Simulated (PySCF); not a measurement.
An unknown gives this computed stick spectrum. Theory: TDDFT B3LYP/def2-SVPD, vertical, gas phase, core orbitals frozen in the response in PySCF 2.14.0, density-fitted response routines. Geometries: PBE0-D3(BJ)/def2-SVP, one conformer each.

```json
{"state": "S1", "E (eV)": "8.20", "λ (nm)": "151.1", "f": "0.047"}
{"state": "S2", "E (eV)": "8.35", "λ (nm)": "148.6", "f": "0.0062"}
{"state": "S3", "E (eV)": "8.37", "λ (nm)": "148.1", "f": "0.023"}
{"state": "S4", "E (eV)": "8.53", "λ (nm)": "145.4", "f": "0.016"}
{"state": "S5", "E (eV)": "8.99", "λ (nm)": "137.9", "f": "0.0022"}
{"state": "S6", "E (eV)": "9.01", "λ (nm)": "137.6", "f": "0.0062"}
{"state": "S7", "E (eV)": "9.09", "λ (nm)": "136.5", "f": "0.0031"}
{"state": "S8", "E (eV)": "9.19", "λ (nm)": "135.0", "f": "0.030"}
{"state": "S9", "E (eV)": "9.37", "λ (nm)": "132.4", "f": "0.0010"}
{"state": "S10", "E (eV)": "9.37", "λ (nm)": "132.3", "f": "0.0010"}
```

Orbital energies (eV): HOMO-3 -10.05, HOMO-2 -9.97, HOMO-1 -8.94, HOMO -8.79, LUMO 0.30, LUMO+1 0.57, LUMO+2 1.04.

Problem. Which candidate is it? All have the formula C6H8F4.
A. `C[C@]1(F)C[C@H](C(F)(F)F)C1`
B. `FC(F)[C@H]1[C@H](F)CC[C@@H]1F`
C. `C/C=C(/CF)CC(F)(F)F`
D. `C(CC(F)(F)F)/C=C\CF`

Solution. A. Its S1 lies at 8.20 eV; the nearest of the others has S1 at 8.57 eV. S1 is HOMO→LUMO (94%). Löwdin shares by element: HOMO carbon 58% or more, fluorine 18% or more (atoms not listed hold the other 23%); LUMO carbon 29% or more, hydrogen 12% or more (atoms not listed hold the other 60%). At the same level the other candidates give, for their lowest levels:
- `FC/C=C\CCC(F)(F)F`: 6.72 eV (f 0.172); 6.96 eV (f 0.149); 7.28 eV (f 0.046); 7.49 eV (f 0.012); 7.57 eV (f 0.016); T1 4.30 eV; HOMO -7.46, LUMO -0.51 eV
- `FC(F)[C@H]1[C@H](F)CC[C@@H]1F`: 8.57 eV (f 0.012); 8.72 eV (f 0.005); 8.82 eV (f 0.012); 8.88 eV (f 0.018); 8.91 eV (f 0.016); T1 8.37 eV; HOMO -9.13, LUMO 0.30 eV
- `C/C=C(/CF)CC(F)(F)F`: 6.77 eV (f 0.149); 6.92 eV (f 0.277); 7.39 eV (f 0.015); 7.60 eV (f 0.004); 7.63 eV (f 0.008); T1 4.24 eV; HOMO -7.48, LUMO -0.60 eV

Conformer computed: `[CH3:1][C@:2]1([F:3])[CH2:4][C@H:5]([C:6]([F:7])([F:8])[F:9])[CH2:10]1`: C4–C5–C6–F7 68°.
Triplets come from the Tamm–Dancoff approximation.

Timing: 4 timed runs behind this (TDDFT B3LYP/def2-SVPD; inputs of 18 atoms) took 4.2 to 12 min of wall time each, on one thread of Arm Neoverse N1 or Intel Xeon 6975P-C. The hosts were shared with other jobs.
